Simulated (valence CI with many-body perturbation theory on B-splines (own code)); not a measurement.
**Level structure of Cf LXXXIV**

Calculated by relativistic CI+MBPT: five valence electrons over a frozen Dirac-Fock core [Ne], a basis of 11 s, 11 p, 10 d, 8 f, 5 g, 2 h functions for each j, with the one-electron correlation potential Σ1, the two-electron term Σ2, the three-electron term Σ3, Breit, model QED; selected CI, second order for the rest, scaled by the run's own slope (own B-spline code, finite nucleus).

No measured spectrum was set against this ion. As an estimate, large intervals hold to a few tenths of a per cent, small ones and those within an open d or f shell to about a per cent. Among the levels kept, up to 3400 cm⁻¹ of a level comes from second order outside the variational space, and about a tenth of that is noise between levels of different J, which matters for small intervals.

Levels 91 to 135 of 175, with energies above the lowest level, (3s^2 3p1/2^2 3p3/2) J=3/2. "Leading %" is the weight of the configuration and term that name the level; weights of strongly mixed levels are sums over their largest components and can fall short. In the jj column 3d3/2^4 stands for four electrons in 3d with j = 3/2. Lifetimes count E1, E2, E3, M1 and M2 decay at the calculated energies, and are blank where another channel may lead or the interval is too uncertain; long ones can be off by a factor of two.

```tsv
No.	Configuration	Term	J	E (eV)	Leading %	Leading jj	Lifetime
91	3s3p³3d	²F°	7/2	3484.7	29	3s 3p1/2 3p3/2^2 3d3/2 (84 %)	38.7 fs
92	3s3p³3d	⁴D°	5/2	3488.8	24	3s 3p1/2 3p3/2^2 3d3/2 (94 %)	29.4 fs
93	3s3p³3d	⁴D°	1/2	3488.8	46	3s 3p1/2 3p3/2^2 3d3/2 (78 %)	40.4 fs
94	3s²3p²3d	²P	1/2	3494.0	63	3s^2 3p3/2^2 3d5/2 (98 %)	1.31 ps
95	3s3p³3d	⁴F°	3/2	3504.0	34	3s 3p1/2 3p3/2^2 3d3/2 (91 %)	22.5 fs
96	3s3p³3d	²G°	7/2	3508.1	56	3s 3p1/2 3p3/2^2 3d3/2 (96 %)	20.2 fs
97	3s3p³3d	⁴P°	3/2	3508.5	25	3s 3p1/2 3p3/2^2 3d3/2 (86 %)	17.6 fs
98	3s3p³3d	²F°	5/2	3509.3	28	3s 3p1/2 3p3/2^2 3d3/2 (98 %)	23.7 fs
99	3s3p³3d	²F°	5/2	3513.3	34	3s 3p1/2 3p3/2^2 3d3/2 (93 %)	21.1 fs
100	3s²3p²3d	²D	5/2	3521.2	73	3s^2 3p3/2^2 3d5/2 (99 %)	15.6 ps
101	3s²3p²3d	²P	3/2	3535.0	45	3s^2 3p3/2^2 3d5/2 (98 %)	364 fs
102	3s3p³3d	²D°	5/2	3535.3	12	3s 3p1/2 3p3/2^2 3d3/2 (67 %)	18.6 fs
103	3s3p³3d	⁴D°	3/2	3540.5	19	3s 3p1/2 3p3/2^2 3d3/2 (73 %)	21.6 fs
104	3s²3p²3d	²D	5/2	3541.8	51	3s^2 3p3/2^2 3d5/2 (97 %)	302 fs
105	3s3p³3d	⁴D°	1/2	3545.6	52	3s 3p1/2 3p3/2^2 3d3/2 (92 %)	16.7 fs
106	3p⁵	²P°	3/2	3547.8	17	3s 3p1/2 3p3/2^2 3d3/2 (42 %)	13.0 fs
107	3s3p³3d	²P°	1/2	3551.9	28	3s 3p1/2 3p3/2^2 3d3/2 (83 %)	11.6 fs
108	3s²3p3d²	²G°	7/2	3582.7	30	3s^2 3p3/2 3d3/2^2 (82 %)	13.4 fs
109	3s²3p3d²	⁴F°	5/2	3599.2	18	3s^2 3p3/2 3d3/2^2 (55 %)	9.64 fs
110	3s²3p3d²	⁴D°	1/2	3602.0	39	3s^2 3p3/2 3d3/2^2 (55 %)	9.76 fs
111	3s²3p3d²	⁴D°	3/2	3608.7	14	3s^2 3p3/2 3d3/2^2 (55 %)	9.88 fs
112	3s²3p3d²	²P°	3/2	3631.8	21	3s^2 3p3/2 3d3/2^2 (59 %)	8.51 fs
113	3s3p³3d	⁶D°	9/2	3711.3	46	3s 3p1/2 3p3/2^2 3d5/2 (97 %)	145 fs
114	3s3p³3d	⁴D°	7/2	3717.0	45	3s 3p1/2 3p3/2^2 3d5/2 (96 %)	122 fs
115	3s3p²3d²	⁶F	3/2	3735.1	16	3s 3p1/2 3p3/2 3d3/2^2 (75 %)	327 fs
116	3s3p³3d	⁴G°	11/2	3745.7	97	3s 3p1/2 3p3/2^2 3d5/2 (97 %)	186 fs
117	3s3p³3d	⁴F°	9/2	3747.8	60	3s 3p1/2 3p3/2^2 3d5/2 (96 %)	150 fs
118	3s3p³3d	⁴D°	1/2	3748.9	40	3s 3p1/2 3p3/2^2 3d5/2 (90 %)	109 fs
119	3s3p²3d²	⁶F	1/2	3749.2	48	3s 3p1/2 3p3/2 3d3/2^2 (92 %)	163 fs
120	3s3p²3d²	⁶G	5/2	3753.7	23	3s 3p1/2 3p3/2 3d3/2^2 (88 %)	199 fs
121	3s3p³3d	⁴D°	5/2	3767.0	36	3s 3p1/2 3p3/2^2 3d5/2 (93 %)	104 fs
122	3s3p²3d²	⁴G	7/2	3772.1	22	3s 3p1/2 3p3/2 3d3/2^2 (97 %)	75.9 fs
123	3s3p³3d	⁴D°	3/2	3776.4	35	3s 3p1/2 3p3/2^2 3d5/2 (96 %)	79.7 fs
124	3s3p³3d	²S°	1/2	3776.8	44	3s 3p1/2 3p3/2^2 3d5/2 (94 %)	91.7 fs
125	3s3p³3d	²F°	7/2	3778.2	48	3s 3p1/2 3p3/2^2 3d5/2 (83 %)	97.5 fs
126	3s3p³3d	⁴D°	5/2	3778.8	29	3s 3p1/2 3p3/2^2 3d5/2 (85 %)	77.4 fs
127	3p⁴3d	⁴D	3/2	3782.0	14	3s 3p1/2 3p3/2 3d3/2^2 (53 %)	45.8 fs
128	3p⁴3d	²F	7/2	3787.7	23	3p1/2^2 3p3/2^2 3d3/2 (68 %)	41.5 fs
129	3s3p³3d	²P°	3/2	3788.6	45	3s 3p1/2 3p3/2^2 3d5/2 (81 %)	79.6 fs
130	3s3p³3d	²G°	9/2	3789.2	49	3s 3p1/2 3p3/2^2 3d5/2 (61 %)	65.0 fs
131	3p⁴3d	⁴P	1/2	3790.5	35	3p1/2^2 3p3/2^2 3d3/2 (66 %)	47.5 fs
132	3s3p³3d	⁴D°	7/2	3790.8	20	3s 3p1/2 3p3/2^2 3d5/2 (74 %)	60.6 fs
133	3s3p²3d²	²G	9/2	3790.9	27	3s 3p1/2 3p3/2 3d3/2^2 (98 %)	132 fs
134	3s3p³3d	⁴D°	5/2	3795.2	26	3s 3p1/2 3p3/2^2 3d5/2 (75 %)	52.6 fs
135	3p⁴3d	⁴D	5/2	3797.3	23	3p1/2^2 3p3/2^2 3d3/2 (70 %)	26.8 fs
```

Time and hardware: the run behind this took 2.7 min (wall time) on one thread of Arm Neoverse V1. The host was shared, so the time is rough.
